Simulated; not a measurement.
Basis-set extrapolation for C4F9O3S− (`O=S(=O)([O-])C(F)(F)C(F)(F)C(F)(F)C(F)(F)F`) (PBE0-D4/def2-TZVPD geometry, frozen core). Multiplicity 1, RHF reference.

```csv
,def2-TZVPPD,def2-QZVPPD
HF,-1669.151124,-1669.215290
MP2 correlation,-3.775505,-4.089988
CCSD(T) correlation,-3.914487,not run
```

Energies in hartree. Use E(X) = E(∞) + A·exp(−7.88·√X) for Hartree–Fock and E(X) = E(∞) + B·X^(−2.97) for correlation, with X = 3 and 4, and add CCSD(T) minus MP2 of the smaller set to the MP2 limit.

Task: What is the CCSD(T) energy at the basis-set limit?

Result: HF limit: -1669.215290 + (-0.064166) × 0.13774 = -1669.22413. MP2 limit: -4.089988 + (-0.314483) × 0.74074 = -4.32294. Higher-order term: -3.914487 − (-3.775505) = -0.13898. Total: -1673.68605 hartree, 389.3 kcal/mol below CCSD(T)/def2-TZVPPD.

Wall times of runs on this molecule (17 atoms): PBE0-D4/def2-TZVPPD single point, 2.5 s; CCSD(T)/def2-TZVPPD single point, 10 min. They ran on one NVIDIA H100 GPU, with 11 threads (processor not recorded). The program was a development build.
